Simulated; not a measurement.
The numbers below are computed, except where a source is named.
Fr3+, 84 electrons, occupied as [Xe] 4f14 5d10 6s1 6p5 (not the ground configuration). Code: a radial shooting solver on a logarithmic mesh with Libxc functionals. Model: non-relativistic Kohn-Sham, TPSS, spin-polarised, spherical densities, point nucleus; open shells are filled with parallel spins first (spin-orbit coupling, left out, can overturn this in heavy ions); meta-GGA in the generalised Kohn-Sham scheme; relativity is left out, which matters for an element this heavy.

Normalised radial functions P(r) = r R(r), r in bohr:

```
   r/bohr * 5d up (the largest magnitude, 1.13, reaches the edge; | marks zero)
0.0006732                             *
0.0009051                             *
 0.001217                             *
 0.001636                             *
   0.0022                             *
 0.002957                             *
 0.003976                             *
 0.005388                             *
 0.007245                             *
  0.00974                             *
   0.0131                             *
  0.01761                             |*
  0.02367                             |*
  0.03182                             | *
  0.04313                             |   *
  0.05799                             |      *
  0.07796                             |         *
   0.1048                             |         *
   0.1409                             |     *
   0.1895                          *  |
   0.2547                *            |
   0.3452                *            |
   0.4642                            *|
   0.6241                             |                *
    0.839                             |                          *
    1.128                             |                       *
    1.517                             |             *
    2.039                             |    *
    2.763                             |*
    3.715                             *
    4.995                             *
    6.716                             *
```

5d up: eigenvalue -92.243 eV, 2 radial nodes at r = 0.172, 0.473 bohr, <r> = 1.02 bohr, 90 % of the charge inside 1.49 bohr.

Time and hardware: the run behind this took 0.22 s of wall time on one thread (processor not recorded).
